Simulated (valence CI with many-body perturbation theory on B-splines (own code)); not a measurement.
**Level structure of Mt59+**

Method: valence CI with perturbative core correlation (CI+MBPT): four valence electrons over a frozen Dirac-Fock core [Kr] 4d10, radial functions for each j: 7 s, 7 p, 7 d, 7 f, 4 g, 2 h, with the one-electron correlation potential Σ1, the two-electron term Σ2, the three-electron term Σ3, Breit, model QED; selected CI, second order for the rest, scaled by the run's own slope (own B-spline code, finite nucleus).

The last digits are not significant, and no measured levels were compared; by estimate large intervals hold to a few tenths of a per cent, small ones and those within an open d or f shell to about a per cent. The list stops below the first excitations out of the core. The start configuration was taken from a lighter ion of the sequence.

Levels 1 to 45 of 107, with energies above the lowest level, (4f5/2^4) J=4. "Leading %" is the weight of the configuration and term that name the level; weights of strongly mixed levels are sums over their largest components and can fall short. In the jj column 3d3/2^4 stands for four electrons in 3d with j = 3/2. Lifetimes count E1, E2, E3, M1 and M2 decay at the calculated energies, and are blank where another channel may lead or the interval is too uncertain; long ones can be off by a factor of two.

| No. | Configuration | Term | J | E (cm⁻¹) | Leading % | Second component | Leading jj | Lifetime |
| --- | --- | --- | --- | --- | --- | --- | --- | --- |
| 1 | 4f4 | 3H | 4 | 0 | 41 | 34 % 4f4 5I | 4f5/2^4 (97 %) |  |
| 2 | 4f4 | 3F | 2 | 56792 | 39 | 17 % 4f4 3D | 4f5/2^4 (99 %) | 23.8 s |
| 3 | 4f4 | 3P | 0 | 184050 | 60 | 25 % 4f4 5D | 4f5/2^4 (98 %) | 97.4 ms |
| 4 | 4f4 | 5I | 5 | 267300 | 64 | 29 % 4f4 3H | 4f5/2^3 4f7/2 (98 %) | 1.56 μs |
| 5 | 4f4 | 5I | 4 | 299000 | 37 | 19 % 4f4 3F | 4f5/2^3 4f7/2 (97 %) | 2.02 μs |
| 6 | 4f4 | 5F | 1 | 314190 | 57 | 36 % 4f4 3D | 4f5/2^3 4f7/2 (99 %) | 3.19 μs |
| 7 | 4f4 | 3K | 6 | 320050 | 44 | 23 % 4f4 5I | 4f5/2^3 4f7/2 (96 %) | 408 μs |
| 8 | 4f4 | 3L | 7 | 326710 | 38 | 33 % 4f4 3K | 4f5/2^3 4f7/2 (98 %) | 275 ms |
| 9 | 4f4 | 3G | 3 | 329630 | 47 | 20 % 4f4 5F | 4f5/2^3 4f7/2 (99 %) | 4.94 μs |
| 10 | 4f4 | 3M | 8 | 331180 | 35 | 27 % 4f4 1L | 4f5/2^3 4f7/2 (99 %) | 1.62 s |
| 11 | 4f4 | 5G | 2 | 333810 | 38 | 17 % 4f4 3D | 4f5/2^3 4f7/2 (99 %) | 3.58 μs |
| 12 | 4f4 | 5G | 3 | 341830 | 35 | 34 % 4f4 3F | 4f5/2^3 4f7/2 (99 %) | 1.54 μs |
| 13 | 4f4 | 3P | 2 | 356790 | 30 | 21 % 4f4 1D | 4f5/2^3 4f7/2 (98 %) | 10.0 μs |
| 14 | 4f4 | 3I | 5 | 378210 | 24 | 23 % 4f4 1H | 4f5/2^3 4f7/2 (98 %) | 22.6 μs |
| 15 | 4f4 | 3F | 4 | 412790 | 30 | 26 % 4f4 1G | 4f5/2^3 4f7/2 (98 %) | 34.0 μs |
| 16 | 4f4 | 5D | 1 | 440490 | 56 | 43 % 4f4 3P | 4f5/2^3 4f7/2 (99 %) | 2.27 μs |
| 17 | 4f4 | 3G | 4 | 469490 | 23 | 21 % 4f4 3H | 4f5/2^3 4f7/2 (92 %) | 24.7 μs |
| 18 | 4f4 | 3H | 6 | 469700 | 29 | 24 % 4f4 1I | 4f5/2^3 4f7/2 (97 %) | 239 μs |
| 19 | 4f4 | 3H | 5 | 502770 | 26 | 25 % 4f4 3G | 4f5/2^3 4f7/2 (90 %) | 28.5 μs |
| 20 | 4f4 | 3F | 3 | 503210 | 28 | 18 % 4f4 5D | 4f5/2^3 4f7/2 (93 %) | 59.4 μs |
| 21 | 4f4 | 5D | 2 | 504790 | 30 | 18 % 4f4 3P | 4f5/2^3 4f7/2 (91 %) | 19.6 μs |
| 22 | 4f4 | 5I | 6 | 564880 | 64 | 22 % 4f4 3K | 4f5/2^2 4f7/2^2 (97 %) | 865 ns |
| 23 | 4f4 | 5I | 7 | 595210 | 45 | 32 % 4f4 3L | 4f5/2^2 4f7/2^2 (96 %) | 1.64 μs |
| 24 | 4f4 | 3M | 8 | 607190 | 39 | 34 % 4f4 3K | 4f5/2^2 4f7/2^2 (97 %) | 1.81 μs |
| 25 | 4f4 | 3H | 4 | 614860 | 25 | 22 % 4f4 5F | 4f5/2^2 4f7/2^2 (98 %) | 874 ns |
| 26 | 4f4 | 5I | 5 | 616390 | 21 | 20 % 4f4 3G | 4f5/2^2 4f7/2^2 (96 %) | 1.14 μs |
| 27 | 4f4 | 5F | 2 | 624390 | 60 | 32 % 4f4 1D | 4f5/2^2 4f7/2^2 (99 %) | 1.07 μs |
| 28 | 4f4 | 3G | 3 | 628580 | 43 | 27 % 4f4 5F | 4f5/2^2 4f7/2^2 (99 %) | 1.15 μs |
| 29 | 4f4 | 3P | 1 | 640000 | 62 | 27 % 4f4 5F | 4f5/2^2 4f7/2^2 (99 %) | 1.62 μs |
| 30 | 4f4 | 5S | 2 | 642630 | 43 | 21 % 4f4 1D | 4f5/2^2 4f7/2^2 (97 %) | 1.29 μs |
| 31 | 4f4 | 3M | 9 | 643160 | 74 | 26 % 4f4 3L | 4f5/2^2 4f7/2^2 (100 %) | 2.54 μs |
| 32 | 4f4 | 3L | 8 | 649460 | 58 | 35 % 4f4 1L | 4f5/2^2 4f7/2^2 (99 %) | 5.24 μs |
| 33 | 4f4 | 3F | 4 | 653990 | 41 | 20 % 4f4 5F | 4f5/2^2 4f7/2^2 (98 %) | 1.76 μs |
| 34 | 4f4 | 3P | 0 | 662950 | 89 | 10 % 4f4 5D | 4f5/2^2 4f7/2^2 (99 %) | 4.39 μs |
| 35 | 4f4 | 3I | 6 | 664480 | 43 | 32 % 4f4 3H | 4f5/2^2 4f7/2^2 (98 %) | 2.89 μs |
| 36 | 4f4 | 3H | 5 | 665070 | 36 | 28 % 4f4 3I | 4f5/2^2 4f7/2^2 (96 %) |  |
| 37 | 4f4 | 3F | 2 | 666650 | 38 | 29 % 4f4 5G | 4f5/2^2 4f7/2^2 (99 %) | 1.18 μs |
| 38 | 4f4 | 5G | 4 | 669370 | 38 | 16 % 4f4 1G | 4f5/2^2 4f7/2^2 (93 %) | 1.16 μs |
| 39 | 4f4 | 3D | 3 | 675920 | 36 | 36 % 4f4 3F | 4f5/2^2 4f7/2^2 (96 %) |  |
| 40 | 4f4 | 3I | 7 | 676410 | 35 | 31 % 4f4 1K | 4f5/2^2 4f7/2^2 (98 %) |  |
| 41 | 4f4 | 1I | 6 | 684790 | 33 | 28 % 4f4 3H | 4f5/2^2 4f7/2^2 (96 %) | 3.64 μs |
| 42 | 4f4 | 1N | 10 | 696830 | 59 | 41 % 4f4 3M | 4f5/2^2 4f7/2^2 (98 %) | 868 μs |
| 43 | 4f4 | 3H | 4 | 710180 | 40 | 29 % 4f4 3F | 4f5/2^2 4f7/2^2 (99 %) | 1.95 μs |
| 44 | 4f4 | 3H | 5 | 715340 | 29 | 23 % 4f4 3I | 4f5/2^2 4f7/2^2 (93 %) |  |
| 45 | 4f4 | 3K | 6 | 719830 | 41 | 27 % 4f4 5G | 4f5/2^2 4f7/2^2 (97 %) | 2.24 μs |

Where two levels of one J and parity lie close, their mixing, g and order are uncertain.

The ionisation energy to 4f3 4I°_9/2 of the next ion comes out as 3694.4 eV. All 107 levels together are meant to be complete up to 2605000 cm⁻¹.

The calculation behind this took 2.2 min of wall time on one thread of Intel Xeon at 2.3 GHz. The host was shared, so the time is rough.
